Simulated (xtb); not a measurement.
Someone meant to run GFN2-xTB with ALPB(water) (xtb) on cyanoethylene (C₃H₃N), singlet, geometry from GFN2-xTB.

Here is a job for xtb.
```
$ xtb mol.xyz --gfn 2 --chrg 0 --uhf 0 --alpb water --json

# file mol.xyz
7

C    -0.18079014   -1.61580414    0.00036893
C     0.56661727   -0.51823197   -0.00249564
C     0.00984574    0.77832356    0.00014554
H    -1,25731398   -1.56538366    0.00488629
H     0.26122400   -2.59764951   -0.00171648
H     1.64864793   -0.55402136   -0.00703253
N    -0.43237074    1.83590426    0.00224997
```

What the program printed (banner, timings and long lists left out):

```
   ID    Z sym.   atoms
    1    6 C      1-3
    2    1 H      4-6
    3    7 N      7

           -------------------------------------------------
          |                Calculation Setup                |
           -------------------------------------------------

           -------------------------------------------------
          |                 G F N 2 - x T B                 |
           -------------------------------------------------

      * Solvation model:               ALPB
        Solvent                        water
        Parameter file                 internal GFN2-xTB/ALPB
        Dielectric constant                8.0200E+01
        Reference state                gsolv [1 M gas/solution]
        Free energy shift                  1.0808E-03 Eh       6.7819E-01 kcal/mol
        Temperature                        2.9815E+02 K
        Density                            1.0000E+00 kg/L
        Solvent mass                       1.8000E+01 g/mol
        Interaction kernel             P16
        Born radius scaling (c1)           1.4744E+00
        Born radii integrator          GBOBC
        Born offset                        0.0000E+00 a0       0.0000E+00 AA
        H-bond correction              true
        Ion screening                  false
        Surface tension                    1.0000E-05 Eh       1.5569E+01 dyn/cm
        Grid points                               230 per atom

          ...................................................
          :                      SETUP                      :
          :.................................................:
          :  # basis functions                  19          :
          :  # atomic orbitals                  19          :
          :  # shells                           11          :
          :  # electrons                        20          :
          :  max. iterations                   250          :
          :  Hamiltonian                  GFN2-xTB          :
          :  restarted?                      false          :
          :  GBSA solvation                   true          :
          :  PC potential                    false          :
          :  electronic temp.          300.0000000     K    :
          :  accuracy                    1.0000000          :
          :  -> integral cutoff          0.2500000E+02      :
          :  -> integral neglect         0.1000000E-07      :
          :  -> SCF convergence          0.1000000E-05 Eh   :
[...]
         :: total energy             -10.724408785331 Eh    ::
[...]
             Fermi-level           -0.3549988 Eh           -9.6600 eV

     #   Z          covCN         q      C6AA      α(0)
     1   6 C        2.853    -0.089    30.218     9.010
     2   6 C        2.887    -0.027    28.682     8.780
     3   6 C        1.907     0.129    27.939     8.537
     4   1 H        0.931     0.109     1.700     2.039
     5   1 H        0.926     0.079     1.990     2.206
     6   1 H        0.925     0.087     1.912     2.162
     7   7 N        0.911    -0.288    27.432     7.575

 Mol. C6AA /au·bohr⁶  :        647.492901
 Mol. C8AA /au·bohr⁸  :      15752.869491
 Mol. α(0) /au        :         40.308633

Wiberg/Mayer (AO) data.
largest (>0.10) Wiberg bond orders for each atom

 ---------------------------------------------------------------------------
     #   Z sym  total        # sym  WBO       # sym  WBO       # sym  WBO
 ---------------------------------------------------------------------------
     1   6 C    3.978 --     2 C    1.884     4 H    0.975     5 H    0.972
                             7 N    0.130
     2   6 C    3.988 --     1 C    1.884     3 C    1.116     6 H    0.939
     3   6 C    3.940 --     7 N    2.782     2 C    1.116
     4   1 H    0.988 --     1 C    0.975
     5   1 H    0.994 --     1 C    0.972
     6   1 H    0.992 --     2 C    0.939
     7   7 N    2.994 --     3 C    2.782     1 C    0.130
 ---------------------------------------------------------------------------

Topologies differ in total number of bonds
Writing topology from bond orders to xtbtopo.mol

molecular dipole:
                 x           y           z       tot (Debye)
 q only:        0.341      -1.314      -0.002
   full:        0.520      -1.670      -0.002       4.446
molecular quadrupole (traceless):
                xx          xy          yy          xz          yz          zz
 q only:        1.562       1.342      -1.598      -0.007      -0.007       0.036
  q+dip:        2.684       1.641      -1.982      -0.015      -0.009      -0.702
   full:        2.774       2.431      -3.863      -0.007      -0.013       1.089

           -------------------------------------------------
          | TOTAL ENERGY              -10.724408785331 Eh   |
          | GRADIENT NORM               0.580690554277 Eh/α |
          | HOMO-LUMO GAP               4.125020591388 eV   |
           -------------------------------------------------

normal termination of xtb
```

### Question
Diagnose this run.

### Answer
A coordinate of atom 4 has a decimal comma. The run ends without an error, but with the wrong result: -10.72441 Eh against -10.80014 Eh for the correct input (47.52 kcal/mol). Signs: gap 4.13 eV in place of 4.15 eV; gradient norm 0.581 Eh/bohr in place of 0.011 Eh/bohr. Mend: use a decimal point.
```diff
-H    -1,25731398   -1.56538366    0.00488629
+H     -1.25731398    -1.56538366     0.00488629
```
